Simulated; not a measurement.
Consider the substitution at a C–O bond: `C[O][GeH]([F])[O]C` + `S[SiH2]S` → `CS[SiH2]S` + `C[O][GeH]([OH])[F]`.

Calculated with an electronic-structure code (gas phase, PBE0-D4/def2-TZVP geometries, no zero-point term in ΔE). CCSD(T)/CBS adds triple-zeta CCSD(T) − MP2 to the extrapolated MP2 energy (def2 sets, frozen cores). DFT in def2-TZVPP. B3LYP here is the variant with VWN-RPA as its local correlation; programs differ in this. For Ge outer-core shells are correlated without core-valence functions, which leaves a few kJ/mol of doubt a bond. Scalar relativity is left out up to krypton. Each species was taken in one conformer, which may not be the lowest.

Problem. Is it downhill or uphill in electronic energy at CCSD(T)/CBS, and by how much? (Best estimate.)

Solution. Computed: Downhill: ΔE = -0.55 eV.

Problem. What do these levels give: PBE-D4, B3LYP-D4, ωB97X-V, ωB97M-V, B2PLYP, PBE, PBE0, CCSD/def2-TZVPP, CCSD(T)/def2-TZVPP, HF/def2-QZVPP, MP2/def2-QZVPP, CCSD/CBS(def2)? (Estimate.)

Solution. The program gave: PBE-D4 -0.57, B3LYP-D4 -0.51, ωB97X-V -0.50, ωB97M-V -0.53, B2PLYP -0.51, PBE -0.55, PBE0 -0.55, CCSD/def2-TZVPP -0.48, CCSD(T)/def2-TZVPP -0.50, HF/def2-QZVPP -0.39, MP2/def2-QZVPP -0.61, CCSD/CBS(def2) -0.53 eV.

Largest T1 diagnostic among the species: 0.012.

The D4 term adds −0.03 eV with B3LYP and −0.02 eV with PBE0; it sums over pairs of atoms, weighted by their polarisabilities, and B3LYP, whose exchange is more repulsive, gets the larger term. In def2-TZVPP, CCSD(T) changes the Hartree–Fock value by −0.11 eV (the triples alone add −0.02 eV) and MP2 changes it by −0.19 eV.

Wall times of runs on species here (7 to 13 atoms): PBE-D4/def2-TZVPP single point (4 runs), 2.2 to 3.5 s each on 2 threads, plus one NVIDIA H100 GPU for one of the runs; PBE0-D4/def2-TZVP vibrational analysis (2 runs), 75 s to 2.7 min each on 2 threads. They ran on AMD EPYC 7B13 or AMD EPYC 7R13 (where recorded). Some hosts and some GPUs were shared with other jobs. The program was a development build.
